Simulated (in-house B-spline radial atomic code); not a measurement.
Inner levels of curium as electrons are removed. A shift is the extra binding of the orbital against the neutral atom ([Rn] 5f7 6d1 7s2). The density at the nucleus is averaged over the nuclear charge. Computed with a radial B-spline atomic code at the basis-set limit: Dirac-Hartree-Fock, average of the configuration, finite nuclei.

```json
{"ion": "Cm53+", "configuration": "[Kr] 4d7", "shift of 3p3/2 (eV)": "2653.47", "shift of 4s1/2 (eV)": "2373.78", "shift of 2s1/2 (eV)": "2741.46", "radius of 3p3/2 (bohr)": "0.14628", "radius of 4s1/2 (bohr)": "0.27921", "radius of 2s1/2 (bohr)": "0.052865", "Σ<r²> (bohr²)": "1.8581", "change of density at nucleus (bohr⁻³)": "-4383.87"}
{"ion": "Cm54+", "configuration": "[Kr] 4d6", "shift of 3p3/2 (eV)": "2749.04", "shift of 4s1/2 (eV)": "2451.72", "shift of 2s1/2 (eV)": "2848.88", "radius of 3p3/2 (bohr)": "0.14612", "radius of 4s1/2 (bohr)": "0.27831", "radius of 2s1/2 (bohr)": "0.052859", "Σ<r²> (bohr²)": "1.7458", "change of density at nucleus (bohr⁻³)": "-2919.25"}
{"ion": "Cm55+", "configuration": "[Kr] 4d5", "shift of 3p3/2 (eV)": "2845.46", "shift of 4s1/2 (eV)": "2530.21", "shift of 2s1/2 (eV)": "2957.46", "radius of 3p3/2 (bohr)": "0.14595", "radius of 4s1/2 (bohr)": "0.2774", "radius of 2s1/2 (bohr)": "0.052853", "Σ<r²> (bohr²)": "1.6357", "change of density at nucleus (bohr⁻³)": "-1429.21"}
{"ion": "Cm56+", "configuration": "[Kr] 4d4", "shift of 3p3/2 (eV)": "2942.74", "shift of 4s1/2 (eV)": "2609.27", "shift of 2s1/2 (eV)": "3067.17", "radius of 3p3/2 (bohr)": "0.14578", "radius of 4s1/2 (bohr)": "0.2765", "radius of 2s1/2 (bohr)": "0.052846", "Σ<r²> (bohr²)": "1.5278", "change of density at nucleus (bohr⁻³)": "86.23"}
{"ion": "Cm57+", "configuration": "[Kr] 4d3", "shift of 3p3/2 (eV)": "3040.87", "shift of 4s1/2 (eV)": "2688.88", "shift of 2s1/2 (eV)": "3178.04", "radius of 3p3/2 (bohr)": "0.14561", "radius of 4s1/2 (bohr)": "0.27561", "radius of 2s1/2 (bohr)": "0.052839", "Σ<r²> (bohr²)": "1.422", "change of density at nucleus (bohr⁻³)": "1626.75"}
{"ion": "Cm58+", "configuration": "[Kr] 4d2", "shift of 3p3/2 (eV)": "?", "shift of 4s1/2 (eV)": "?", "shift of 2s1/2 (eV)": "?", "radius of 3p3/2 (bohr)": "?", "radius of 4s1/2 (bohr)": "?", "radius of 2s1/2 (bohr)": "?", "Σ<r²> (bohr²)": "?", "change of density at nucleus (bohr⁻³)": "?"}
{"ion": "Cm59+", "configuration": "[Kr] 4d1", "shift of 3p3/2 (eV)": "?", "shift of 4s1/2 (eV)": "?", "shift of 2s1/2 (eV)": "?", "radius of 3p3/2 (bohr)": "?", "radius of 4s1/2 (bohr)": "?", "radius of 2s1/2 (bohr)": "?", "Σ<r²> (bohr²)": "?", "change of density at nucleus (bohr⁻³)": "?"}
{"ion": "Cm60+", "configuration": "[Ar] 3d10 4s2 4p6", "shift of 3p3/2 (eV)": "3340.35", "shift of 4s1/2 (eV)": "2931.08", "shift of 2s1/2 (eV)": "3517.5", "radius of 3p3/2 (bohr)": "0.14508", "radius of 4s1/2 (bohr)": "0.27292", "radius of 2s1/2 (bohr)": "0.052818", "Σ<r²> (bohr²)": "1.117", "change of density at nucleus (bohr⁻³)": "6400.76"}
{"ion": "Cm61+", "configuration": "[Ar] 3d10 4s2 4p5", "shift of 3p3/2 (eV)": "3440.11", "shift of 4s1/2 (eV)": "3007.57", "shift of 2s1/2 (eV)": "3632.94", "radius of 3p3/2 (bohr)": "0.14508", "radius of 4s1/2 (bohr)": "0.27205", "radius of 2s1/2 (bohr)": "0.052807", "Σ<r²> (bohr²)": "1.0191", "change of density at nucleus (bohr⁻³)": "6353.07"}
{"ion": "Cm62+", "configuration": "[Ar] 3d10 4s2 4p4", "shift of 3p3/2 (eV)": "?", "shift of 4s1/2 (eV)": "?", "shift of 2s1/2 (eV)": "?", "radius of 3p3/2 (bohr)": "?", "radius of 4s1/2 (bohr)": "?", "radius of 2s1/2 (bohr)": "?", "Σ<r²> (bohr²)": "?", "change of density at nucleus (bohr⁻³)": "?"}
{"ion": "Cm63+", "configuration": "[Ar] 3d10 4s2 4p3", "shift of 3p3/2 (eV)": "3641.65", "shift of 4s1/2 (eV)": "3161.83", "shift of 2s1/2 (eV)": "3866.6", "radius of 3p3/2 (bohr)": "0.14476", "radius of 4s1/2 (bohr)": "0.27033", "radius of 2s1/2 (bohr)": "0.052785", "Σ<r²> (bohr²)": "0.82762", "change of density at nucleus (bohr⁻³)": "6220.53"}
{"ion": "Cm64+", "configuration": "[Ar] 3d10 4s2 4p2", "shift of 3p3/2 (eV)": "3743.4", "shift of 4s1/2 (eV)": "3239.61", "shift of 2s1/2 (eV)": "3984.82", "radius of 3p3/2 (bohr)": "0.1446", "radius of 4s1/2 (bohr)": "0.26947", "radius of 2s1/2 (bohr)": "0.052774", "Σ<r²> (bohr²)": "0.73406", "change of density at nucleus (bohr⁻³)": "6134.7"}
{"ion": "Cm65+", "configuration": "[Ar] 3d10 4s2 4p1", "shift of 3p3/2 (eV)": "3845.81", "shift of 4s1/2 (eV)": "3317.8", "shift of 2s1/2 (eV)": "4103.96", "radius of 3p3/2 (bohr)": "0.14443", "radius of 4s1/2 (bohr)": "0.26862", "radius of 2s1/2 (bohr)": "0.052763", "Σ<r²> (bohr²)": "0.6419", "change of density at nucleus (bohr⁻³)": "6035.4"}
{"ion": "Cm66+", "configuration": "[Ar] 3d10 4s2", "shift of 3p3/2 (eV)": "3948.87", "shift of 4s1/2 (eV)": "3396.42", "shift of 2s1/2 (eV)": "4224.03", "radius of 3p3/2 (bohr)": "0.14426", "radius of 4s1/2 (bohr)": "0.26778", "radius of 2s1/2 (bohr)": "0.052751", "Σ<r²> (bohr²)": "0.55111", "change of density at nucleus (bohr⁻³)": "5922.47"}
{"ion": "Cm67+", "configuration": "[Ar] 3d10 4s1", "shift of 3p3/2 (eV)": "4055.66", "shift of 4s1/2 (eV)": "3486.98", "shift of 2s1/2 (eV)": "4344.98", "radius of 3p3/2 (bohr)": "0.14407", "radius of 4s1/2 (bohr)": "0.26675", "radius of 2s1/2 (bohr)": "0.052747", "Σ<r²> (bohr²)": "0.46869", "change of density at nucleus (bohr⁻³)": "-38481.2"}
```

Q: Fill in the row of Cm58+.

A: shift of 3p3/2 (eV): 3139.85; shift of 4s1/2 (eV): 2769.06; shift of 2s1/2 (eV): 3290.05; radius of 3p3/2 (bohr): 0.14544; radius of 4s1/2 (bohr): 0.27471; radius of 2s1/2 (bohr): 0.052832; Σ<r²> (bohr²): 1.3183; change of density at nucleus (bohr⁻³): 3192.78.

Q: Fill in the row of Cm59+.

A: shift of 3p3/2 (eV): 3239.68; shift of 4s1/2 (eV): 2849.79; shift of 2s1/2 (eV): 3403.2; radius of 3p3/2 (bohr): 0.14526; radius of 4s1/2 (bohr): 0.27382; radius of 2s1/2 (bohr): 0.052825; Σ<r²> (bohr²): 1.2167; change of density at nucleus (bohr⁻³): 4784.1.

Q: Fill in the row of Cm62+.

A: shift of 3p3/2 (eV): 3540.55; shift of 4s1/2 (eV): 3084.49; shift of 2s1/2 (eV): 3749.31; radius of 3p3/2 (bohr): 0.14492; radius of 4s1/2 (bohr): 0.27119; radius of 2s1/2 (bohr): 0.052797; Σ<r²> (bohr²): 0.92261; change of density at nucleus (bohr⁻³): 6293.13.

Cost: 16 timed runs behind this took 0.47 to 2.5 s of wall time each (median 0.67 s), on one thread (processor not recorded).
